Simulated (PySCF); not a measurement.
Finite-field polarisability of Ne²⁺ (neon, charge +2)

[He] 2s2 2p4, high-spin 3P determinant. Calculation: PySCF 2.14, in aug-cc-pVTZ-DK (5s4p3d2f, 46 functions); scalar relativity by spin-free X2C-1e. Frozen: 1s2. Energy changes in a uniform field (μhartree):

```
axis  F (au)        HF       MP2      CCSD   CCSD(T)
   x   0.015  -101.651  -102.170  -102.037  -102.131
   x    0.03  -406.613  -408.695  -408.162  -408.541
   y   0.017   -98.938  -101.655  -102.046  -102.240
   y   0.034  -395.816  -406.694  -408.258  -409.037
```

By symmetry the remaining axis equals x.

(1) Derive α along x at CCSD(T) from the two fields.

(2) And the mean polarisability at each level?

## Answers

(1) With ΔE = −αF²/2 − γF⁴/24, α = −(16 ΔE(F) − ΔE(2F))/(6F²) = 0.9078 bohr³.

(2) The components xx, yy, zz at CCSD(T) are 0.9078, 0.7075, 0.9078, the third axis being equal by symmetry to one of the two computed. Means: HF 0.8306, MP2 0.8399, CCSD 0.8400, CCSD(T) 0.8410 bohr³.
